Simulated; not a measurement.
A nudged elastic band was laid between two geometries of F3HSi + H2S (8 atoms, charge 0, multiplicity 1).

Theory: RKS r2SCAN-D4/def2-SVP.

| Item | Value |
| --- | --- |
| movable images | 9 |
| climbing image | yes |
| spring | 5.0 eV/Å² |
| optimiser | quadratic models (default) |
| start path | through a guess of the saddle point |
| force threshold | 0.05 eV/Å |
| iteration limit | 52 |
| end points | relaxed |

Image 0:

```xyz
8
Properties=species:S:1:pos:R:3
Si 0.351 0.061 -0.031
H 0.594 0.691 1.265
F 1.725 -0.011 -0.857
F -0.686 0.878 -0.944
F -0.179 -1.449 0.099
S -2.699 0.050 1.594
H -3.005 0.182 0.284
H -2.474 -1.274 1.452
```

Image 10:

```xyz
8
Properties=species:S:1:pos:R:3
Si -0.616 -0.296 -0.400
H 0.248 0.639 2.460
F 0.733 -0.808 0.291
F -0.415 1.266 -0.689
F -0.778 -1.022 -1.820
S -2.293 -0.725 0.793
H -2.989 -1.121 -0.297
H -0.265 1.195 2.522
```

What changes between the two ends?

Bonds broken: Si1–H2, S6–H8. Bonds formed: Si1–S6, H2–H8. F3HSi + H2S becomes F3HSSi + H2.

What energy profile does the band end with?

The run converged. The highest image is number 5 of 0 to 10, 186.5 kJ/mol above the first end and 204.7 kJ/mol above the last; the last end lies 18.2 kJ/mol below the first. Neighbouring images differ by up to 1.5 eV, so the band resolves the path poorly. A vibrational analysis at the climbing image gives one clearly imaginary mode, 994i cm⁻¹: a first-order saddle point. The orbitals stay closed-shell, which can raise the energy where a bond breaks towards radicals; this wasn't checked here.

```json
{"image": "0", "path coordinate (Å)": "0.00", "energy (kJ/mol)": "0.0", "Si1–H2 (Å)": "1.46", "S6–H8 (Å)": "1.35", "Si1–S6 (Å)": "3.46"}
{"image": "1", "path coordinate (Å)": "0.95", "energy (kJ/mol)": "1.9", "Si1–H2 (Å)": "1.46", "S6–H8 (Å)": "1.35", "Si1–S6 (Å)": "3.44"}
{"image": "2", "path coordinate (Å)": "1.89", "energy (kJ/mol)": "3.6", "Si1–H2 (Å)": "1.46", "S6–H8 (Å)": "1.35", "Si1–S6 (Å)": "3.48"}
{"image": "3", "path coordinate (Å)": "2.84", "energy (kJ/mol)": "7.8", "Si1–H2 (Å)": "1.46", "S6–H8 (Å)": "1.35", "Si1–S6 (Å)": "3.41"}
{"image": "4", "path coordinate (Å)": "3.79", "energy (kJ/mol)": "41.3", "Si1–H2 (Å)": "1.47", "S6–H8 (Å)": "1.36", "Si1–S6 (Å)": "3.02"}
{"image": "5", "path coordinate (Å)": "4.73", "energy (kJ/mol)": "186.5", "Si1–H2 (Å)": "1.69", "S6–H8 (Å)": "1.74", "Si1–S6 (Å)": "2.35"}
{"image": "6", "path coordinate (Å)": "5.93", "energy (kJ/mol)": "41.5", "Si1–H2 (Å)": "2.60", "S6–H8 (Å)": "2.40", "Si1–S6 (Å)": "2.13"}
{"image": "7", "path coordinate (Å)": "7.13", "energy (kJ/mol)": "-15.6", "Si1–H2 (Å)": "3.43", "S6–H8 (Å)": "3.16", "Si1–S6 (Å)": "2.10"}
{"image": "8", "path coordinate (Å)": "8.33", "energy (kJ/mol)": "-16.8", "Si1–H2 (Å)": "3.53", "S6–H8 (Å)": "3.77", "Si1–S6 (Å)": "2.10"}
{"image": "9", "path coordinate (Å)": "9.54", "energy (kJ/mol)": "-18.5", "Si1–H2 (Å)": "3.43", "S6–H8 (Å)": "3.65", "Si1–S6 (Å)": "2.10"}
{"image": "10", "path coordinate (Å)": "10.75", "energy (kJ/mol)": "-18.2", "Si1–H2 (Å)": "3.13", "S6–H8 (Å)": "3.28", "Si1–S6 (Å)": "2.10"}
```

What is the geometry of the highest image?


```xyz
8
Properties=species:S:1:pos:R:3:forces:R:3
Si -0.314 -0.014 -0.090 -0.01 0.05 0.03
H -0.026 -0.042 1.576 -0.01 -0.02 0.00
F 1.294 -0.258 -0.123 0.02 -0.01 0.00
F -0.356 1.461 -0.729 0.00 -0.01 -0.01
F -0.742 -1.339 -0.903 0.00 -0.02 -0.01
S -2.506 0.274 0.718 -0.01 -0.04 0.00
H -2.722 -1.057 0.844 0.00 0.03 -0.01
H -1.002 0.101 1.569 0.02 0.02 0.00
```

The band took 15 iterations and about 11 core-minutes.

Time of the run: 5.9 min on 2 threads of Intel(R) Xeon(R) Platinum 8259CL CPU @ 2.50GHz (Skylake/Cascade Lake) (shared host), peak memory 0.18 GiB.
